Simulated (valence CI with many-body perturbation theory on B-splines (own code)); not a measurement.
**E1 line list for Th XXVI**

Method: relativistic CI+MBPT: five valence electrons over a frozen Dirac-Fock core [Kr] 4d10 4f14, radial functions for each j: 9 s, 9 p, 8 d, 6 f, 3 g, 1 h, with the one-electron correlation potential Σ1, the two-electron term Σ2, the three-electron term Σ3, Breit, model QED; selected CI, second order for the rest (own B-spline code, finite nucleus).

No measured spectrum was set against this ion. As an estimate, levels hold to about 250 cm⁻¹ or 0.2 % of their energy and the worst to 1 %, as in measured heavy ions of charge 2 to 7; those with d or f electrons hold less well. The list stops below the first excitations out of the core.

Lines 1 to 22 of 22 in falling wavelength, among levels below 1055000 cm⁻¹, chosen from the strongest by gf and those to the six lowest levels. Wavelengths and rates use the calculated energies, so an error of 2000 cm⁻¹ moves a line at 8663 Å by 17 % and its rate by three times that or more. Electric multipoles are in the length gauge, E1 and E2 with the static RPA response of the core. Weak lines are less certain than strong ones. Lines between different terms over intervals too small for the method are left out, as are lines whose strength nearly cancels. The highest levels of a list are the least certain.

Levels are named by their leading jj configuration (3d3/2^4 stands for four electrons in 3d with j = 3/2), which in mixed levels can hold well under half, so a name can repeat and another be missing.

```csv
λ vac (Å),Upper,Lower,A (s⁻¹),S (a.u.) with core polarisation,S without
8663,(5s 5p1/2^2 5p3/2^2) J=5/2,(5s^2 5p3/2^3) J=3/2,1.51e+02,2.91e-04,3.51e-04
1656,(5s^2 5p3/2^3) J=3/2,(5s^2 5p1/2^2 5d5/2) J=5/2,1.30e+04,1.17e-04,1.39e-04
1486,(5s 5p1/2^2 5p3/2^2) J=1/2,(5s^2 5p3/2^3) J=3/2,2.68e+05,8.69e-04,1.04e-03
1328,(5s 5p1/2^2 5p3/2^2) J=3/2,(5s^2 5p3/2^3) J=3/2,6.53e+05,3.02e-03,3.64e-03
622.1,(5s^2 5p3/2^3) J=3/2,(5s^2 5p1/2^2 5d3/2) J=3/2,8.89e+04,4.22e-05,5.06e-05
350.8,(5s^2 5p1/2^2 5d3/2) J=3/2,(5s^2 5p1/2 5p3/2^2) J=1/2,1.32e+06,1.13e-04,1.24e-04
315.1,(5s^2 5p1/2^2 5d3/2) J=3/2,(5s^2 5p1/2 5p3/2^2) J=5/2,6.65e+07,4.11e-03,4.99e-03
291.8,(5s^2 5p1/2^2 5d3/2) J=3/2,(5s^2 5p1/2 5p3/2^2) J=3/2,5.48e+06,2.69e-04,3.37e-04
239.4,(5s^2 5p1/2^2 5d5/2) J=5/2,(5s^2 5p1/2 5p3/2^2) J=5/2,7.12e+08,2.89e-02,3.52e-02
225.7,(5s^2 5p1/2^2 5d5/2) J=5/2,(5s^2 5p1/2 5p3/2^2) J=3/2,9.74e+08,3.32e-02,4.03e-02
204.2,(5s 5p1/2^2 5p3/2^2) J=5/2,(5s^2 5p1/2 5p3/2^2) J=5/2,4.64e+09,1.17e-01,1.42e-01
194.9,(5s 5p1/2^2 5p3/2^2) J=1/2,(5s^2 5p1/2 5p3/2^2) J=1/2,1.69e+10,1.24e-01,1.49e-01
194.2,(5s 5p1/2^2 5p3/2^2) J=5/2,(5s^2 5p1/2 5p3/2^2) J=3/2,6.99e+09,1.52e-01,1.84e-01
191.9,(5s 5p1/2^2 5p3/2^2) J=3/2,(5s^2 5p1/2 5p3/2^2) J=1/2,6.48e+04,9.04e-07,3.17e-07
180.7,(5s 5p1/2^2 5p3/2^2) J=3/2,(5s^2 5p1/2 5p3/2^2) J=5/2,2.03e+10,2.36e-01,2.84e-01
175.2,(5s 5p1/2^2 5p3/2^2) J=1/2,(5s^2 5p1/2 5p3/2^2) J=3/2,2.02e+07,1.07e-04,1.14e-04
172.8,(5s 5p1/2^2 5p3/2^2) J=3/2,(5s^2 5p1/2 5p3/2^2) J=3/2,6.81e+09,6.94e-02,8.33e-02
127.6,(5s^2 5p1/2^2 5d3/2) J=3/2,(5s^2 5p1/2^2 5p3/2) J=3/2,1.14e+10,4.69e-02,5.36e-02
113.1,(5s^2 5p1/2^2 5d5/2) J=5/2,(5s^2 5p1/2^2 5p3/2) J=3/2,8.05e+10,3.45e-01,3.93e-01
104.6,(5s 5p1/2^2 5p3/2^2) J=5/2,(5s^2 5p1/2^2 5p3/2) J=3/2,1.73e+11,5.86e-01,6.84e-01
98.87,(5s 5p1/2^2 5p3/2^2) J=1/2,(5s^2 5p1/2^2 5p3/2) J=3/2,1.46e+11,1.39e-01,1.65e-01
98.09,(5s 5p1/2^2 5p3/2^2) J=3/2,(5s^2 5p1/2^2 5p3/2) J=3/2,3.10e+11,5.77e-01,6.84e-01
```

Timing: the calculation behind this took 2 min of wall time on one thread of Arm Neoverse V2. The host was shared, so the time is rough.
